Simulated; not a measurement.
Values are calculated unless marked as measured or tabulated.
All-electron atom: the nobelium ion No16+ in [Hg] 5f6. Level of theory: Dirac Kohn-Sham, LB94 model potential, spin-unpolarised, spherical densities, finite nucleus; open shells fill j = l - 1/2 first; Fermi nuclear charge, rms radius 5.9 fm (estimated from 0.836 A^(1/3) + 0.57 fm) (a radial shooting solver on a logarithmic mesh with Libxc functionals).

X-ray form factor f0, the Fourier transform of the density (f0(0) = 86):

| sin(theta)/lambda (1/angstrom) | f0 (electrons) |
|---|---|
| 0.05 | 85.654 |
| 0.1 | 84.634 |
| 0.15 | 82.992 |
| 0.2 | 80.811 |
| 0.25 | 78.194 |
| 0.3 | 75.254 |
| 0.4 | 68.860 |
| 0.5 | 62.430 |
| 0.6 | 56.504 |
| 0.8 | 46.949 |
| 1 | 40.115 |
| 1.25 | 33.842 |
| 1.5 | 28.838 |
| 2 | 21.149 |

Time and hardware: the run behind this took 0.16 s of wall time on one thread (processor not recorded).
